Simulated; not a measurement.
Consider the redistribution: `NC(F)[SiH3]` + `CC1(O)C[SiH2]1` → `NC(F)[SiH2]O` + `CC1C[SiH2]1`.

Program: an electronic-structure code. Geometries: PBE0-D4/def2-TZVP. ΔE: electronic, gas phase. CBS: MP2 limit from def2 TZ/QZ plus the TZ coupled-cluster correction, frozen cores. DFT in def2-TZVPP. Each species was taken in one conformer, which may not be the lowest.

| species | PBE energy (Eh) |
| --- | --- |
| `NC(F)[SiH3]` | -485.51343 |
| `CC1(O)C[SiH2]1` | -483.49060 |
| `NC(F)[SiH2]O` | -560.75006 |
| `CC1C[SiH2]1` | -408.31284 |

Problem. Work out ΔE.

Solution. ΔE = (-560.75006) + (-408.31284) − (-485.51343) − (-483.49060) = -0.05887 Eh = -36.9 kcal/mol. CCSD(T)/CBS gives -40.9 kcal/mol.

Largest T1 diagnostic among the species: 0.012.

In def2-TZVPP, CCSD(T) changes the Hartree–Fock value by +2.9 kcal/mol (the triples alone add +0.7 kcal/mol) and MP2 changes it by +0.8 kcal/mol. From PBE to PBE0 (25 % exact exchange), in def2-TZVPP and without D4, ΔE moves by −1.8 kcal/mol.

Wall-clock times of runs on species here (10 to 13 atoms): PBE0-D4/def2-TZVPP single point (4 runs), 2.7 to 4.5 s each; CCSD(T)/def2-TZVPP single point (4 runs), 2.1 to 9.5 min each. They ran on 2 to 4 threads of Arm Neoverse V1 or Arm Neoverse V2. The hosts were shared with other jobs. The program was a development build.
